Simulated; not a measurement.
Gas-phase electronic energies from the program, PBE0-D4/def2-TZVP geometries. CCSD(T)/CBS is the MP2 limit (def2-TZVPP, def2-QZVPP) plus CCSD(T) − MP2 in def2-TZVPP, frozen cores. Functionals use def2-TZVPP. B3LYP here is the variant with VWN-RPA as its local correlation; programs differ in this. def2 core potentials past Kr. For Br, In outer-core shells are correlated without core-valence functions, which leaves a few kJ/mol of doubt a bond. Scalar relativity is left out up to krypton. Each species was taken in one conformer, which may not be the lowest.

`[OH][In]([OH])[Br]` + `CO[SiH](S)Cl` → `C[O][In]([OH])[Br]` + `O[SiH](S)Cl`  (redistribution)

```json
{"level": "PBE-D4", "ΔE (kJ/mol)": "3.8", "difference from CCSD(T)/CBS": "-0.5"}
{"level": "r2SCAN-D4", "ΔE (kJ/mol)": "3.9", "difference from CCSD(T)/CBS": "-0.4"}
{"level": "PBE0-D4", "ΔE (kJ/mol)": "5.0", "difference from CCSD(T)/CBS": "0.7"}
{"level": "B3LYP-D4", "ΔE (kJ/mol)": "5.7", "difference from CCSD(T)/CBS": "1.4"}
{"level": "ωB97X-V", "ΔE (kJ/mol)": "6.1", "difference from CCSD(T)/CBS": "1.8"}
{"level": "ωB97M-V", "ΔE (kJ/mol)": "6.3", "difference from CCSD(T)/CBS": "2.0"}
{"level": "B2PLYP", "ΔE (kJ/mol)": "4.9", "difference from CCSD(T)/CBS": "0.6"}
{"level": "PBE", "ΔE (kJ/mol)": "2.8", "difference from CCSD(T)/CBS": "-1.5"}
{"level": "r2SCAN", "ΔE (kJ/mol)": "3.5", "difference from CCSD(T)/CBS": "-0.8"}
{"level": "PBE0", "ΔE (kJ/mol)": "4.1", "difference from CCSD(T)/CBS": "-0.2"}
{"level": "B3LYP", "ΔE (kJ/mol)": "4.3", "difference from CCSD(T)/CBS": "0.0"}
{"level": "HF/def2-TZVPP", "ΔE (kJ/mol)": "6.0", "difference from CCSD(T)/CBS": "1.7"}
{"level": "MP2/def2-TZVPP", "ΔE (kJ/mol)": "5.8", "difference from CCSD(T)/CBS": "1.5"}
{"level": "SCS-MP2/def2-TZVPP", "ΔE (kJ/mol)": "6.0", "difference from CCSD(T)/CBS": "1.7"}
{"level": "CCSD/def2-TZVPP", "ΔE (kJ/mol)": "5.2", "difference from CCSD(T)/CBS": "0.9"}
{"level": "CCSD(T)/def2-TZVPP", "ΔE (kJ/mol)": "4.9", "difference from CCSD(T)/CBS": "0.6"}
{"level": "HF/def2-QZVPP", "ΔE (kJ/mol)": "5.9", "difference from CCSD(T)/CBS": "1.6"}
{"level": "MP2/def2-QZVPP", "ΔE (kJ/mol)": "5.4", "difference from CCSD(T)/CBS": "1.1"}
{"level": "SCS-MP2/def2-QZVPP", "ΔE (kJ/mol)": "5.6", "difference from CCSD(T)/CBS": "1.3"}
{"level": "HF/CBS(def2)", "ΔE (kJ/mol)": "5.9", "difference from CCSD(T)/CBS": "1.6"}
{"level": "MP2/CBS(def2)", "ΔE (kJ/mol)": "5.1", "difference from CCSD(T)/CBS": "0.8"}
{"level": "CCSD/CBS(def2)", "ΔE (kJ/mol)": "4.6", "difference from CCSD(T)/CBS": "0.3"}
{"level": "CCSD(T)/CBS", "ΔE (kJ/mol)": "4.3", "difference from CCSD(T)/CBS": "0"}
```

Largest T1 diagnostic among the species: 0.015.

CCSD(T)/CBS has its own doubt, a few kJ/mol and more with outer-core shells, so smaller differences from it don't rank the levels.

Wall times of runs on species here (6 to 10 atoms): PBE-D4/def2-TZVPP single point (4 runs), 3.1 to 6 s each on 2 threads; r2SCAN-D4/def2-TZVPP single point (4 runs), 5.5 to 9.5 s each on 2 threads; CCSD(T)/def2-TZVPP single point (4 runs), 3 to 72 s each on 2 threads, plus one NVIDIA H100 GPU for 3 of the runs; wB97M-V/def2-TZVPP single point (4 runs), 13 to 22 s each on 2 threads; CCSD(T)/def2-QZVPP single point, 20 s on one NVIDIA H100 GPU, with 2 threads; PBE0-D4/def2-TZVP vibrational analysis (2 runs), 1.8 to 2.1 min each on 2 threads, plus one NVIDIA H100 GPU for one of the runs. They ran on AMD EPYC 7R13 or Arm Neoverse V1. The hosts and some GPUs were shared, so the times are rough. The program was a development build.
